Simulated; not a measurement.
Consider the ligand exchange at a B–C bond: `OBCBr` + CH₃SH → `CSBO` + `CBr`.

Gas-phase electronic energies from the program, PBE0-D4/def2-TZVP geometries. CCSD(T)/CBS adds triple-zeta CCSD(T) − MP2 to the extrapolated MP2 energy (def2 sets, frozen cores). This one scheme is used for every species. DFT in def2-TZVPP. For Br outer-core shells are correlated without core-valence functions, which leaves a few kJ/mol of doubt a bond. Scalar relativity is left out up to krypton. One conformer a species, not always the lowest.

`OBCBr`:

```xyz
8

O    -0.487    0.635    1.424
B    -0.514   -0.148    0.323
C     0.798   -0.260   -0.529
Br    0.359    0.870   -2.069
H    -1.337    0.701    1.866
H    -1.516   -0.722   -0.004
H     1.011   -1.245   -0.938
H     1.687    0.170   -0.073
```

CH₃SH:

Cartesian coordinates in Å:
```
C 0.410 0.041 -0.268
S -1.363 0.185 0.049
H 0.990 0.659 0.417
H 0.567 0.407 -1.283
H 0.743 -0.994 -0.217
H -1.346 -0.298 1.301
```

`CSBO`:

Z-matrix (Å, degrees):
```
C
S 1 1.810
H 1 1.089 2 110.2
H 1 1.089 2 109.3 3 120.3
H 1 1.089 2 109.3 3 -120.3
B 2 1.792 1 102.3 3 0.2
O 6 1.356 2 117.9 1 180.0
H 6 1.201 2 120.0 1 -0.0
H 7 0.959 6 113.0 2 -180.0
```

`CBr`:

```xyz
5

C    -0.111    0.132    0.068
Br    1.048   -1.243   -0.640
H    -0.714   -0.311    0.856
H    -0.737    0.493   -0.743
H     0.514    0.929    0.459
```

| level | ΔE (kJ/mol) | difference from CCSD(T)/CBS |
| --- | --- | --- |
| LDA (SPW92) | -68.5 | -5.5 |
| revPBE-D4 | -68.5 | -5.5 |
| r2SCANh-D4 | -68.5 | -5.5 |
| r2SCAN0-D4 | -67.7 | -4.7 |
| ωB97M-V | -63.5 | -0.5 |
| revPBE | -68.8 | -5.8 |
| r2SCAN | -69.0 | -6.0 |
| r2SCANh | -68.5 | -5.5 |
| CAM-B3LYP | -63.7 | -0.7 |
| CCSD(T)/def2-SVP | -64.2 | -1.2 |
| SCS-MP2/def2-TZVPP | -63.7 | -0.7 |
| CCSD/def2-TZVPP | -60.8 | 2.2 |
| CCSD(T)/def2-TZVPP | -62.6 | 0.4 |
| HF/def2-QZVPP | -59.7 | 3.3 |
| MP2/def2-QZVPP | -66.6 | -3.6 |
| HF/CBS(def2) | -59.7 | 3.3 |
| CCSD(T)/CBS | -63.0 | 0 |

Largest T1 diagnostic among the species: 0.013.

Leaving LDA and LC-ωPBE aside and taking each functional with its dispersion term where it has one, the values, not all of them listed here, spread over 6.2 kJ/mol, from B97M-V to BHLYP-D4.

CCSD(T)/CBS has its own doubt, a few kJ/mol and more with outer-core shells, so smaller differences from it don't rank the levels.

Wall times of runs on species here (5 to 9 atoms): revPBE-D4/def2-TZVPP single point (4 runs), 0.3 to 1.9 s each on 2 to 4 threads; PBE0-D4/def2-TZVPP single point (4 runs), 0.35 to 2.9 s each on 2 to 4 threads; r2SCAN0-D4/def2-TZVPP single point (4 runs), 0.6 to 4.6 s each on 2 to 4 threads; B97M-V/def2-TZVPP single point (4 runs), 0.9 to 9 s each on 2 to 4 threads; MP2/def2-QZVPP single point (3 runs), 9.5 to 18 s each on 2 threads; PBE0-D4/def2-TZVP vibrational analysis (4 runs), 7.5 s to 1.7 min each on 2 to 4 threads. They ran on various AMD EPYC, Arm Neoverse and Intel Xeon processors (where recorded). Some hosts were shared, so the times are rough. The program was a development build.
